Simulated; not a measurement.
One change: `FC1(F)C[SiH2]1` becomes `FC1C[SiH2]1`.

PBE0-D4/def2-TZVP geometries, multiplicity 1.

```csv
property,`FC1(F)C[SiH2]1`
HOMO–LUMO gap (B3LYP/def2-TZVPP) / eV,6.58
size of the dipole moment (PBE/def2-TZVPP) / D,2.19
LUMO energy (B3LYP/def2-TZVPP) / eV,-0.61
HOMO energy (ωB97M-V/def2-TZVPP) / eV,-9.58
HOMO–LUMO gap (ωB97M-V/def2-TZVPP) / eV,10.91
size of the dipole moment (ωB97M-V/def2-TZVPP) / D,2.53
```

Q: What does the change do to each property? (Best estimate.)

A: The calculation gave: 
| property | `FC1C[SiH2]1` | shift |
| --- | --- | --- |
| HOMO–LUMO gap (B3LYP/def2-TZVPP) / eV | 6.62 | 0.04 |
| size of the dipole moment (PBE/def2-TZVPP) / D | 1.58 | -0.61 |
| LUMO energy (B3LYP/def2-TZVPP) / eV | -0.26 | 0.35 |
| HOMO energy (ωB97M-V/def2-TZVPP) / eV | -9.26 | 0.32 |
| HOMO–LUMO gap (ωB97M-V/def2-TZVPP) / eV | 10.91 | 0.00 |
| size of the dipole moment (ωB97M-V/def2-TZVPP) / D | 1.82 | -0.71 |

Dipoles are sizes alone; their direction can turn.

B3LYP here is the variant with VWN-RPA as its local correlation; programs differ in this.

Positive LUMOs are unbound, so they and the gaps depend on the basis.

Wall-clock times of runs on species here (9 atoms): PBE0-D4/def2-TZVPP single point (2 runs), 3.1 to 4.2 s each; PBE0-D4/def2-TZVP vibrational analysis (2 runs), 2 to 3.2 min each. They ran on 2 threads of Arm Neoverse V1 or Arm Neoverse V2. The hosts were shared, and the program was a development build.
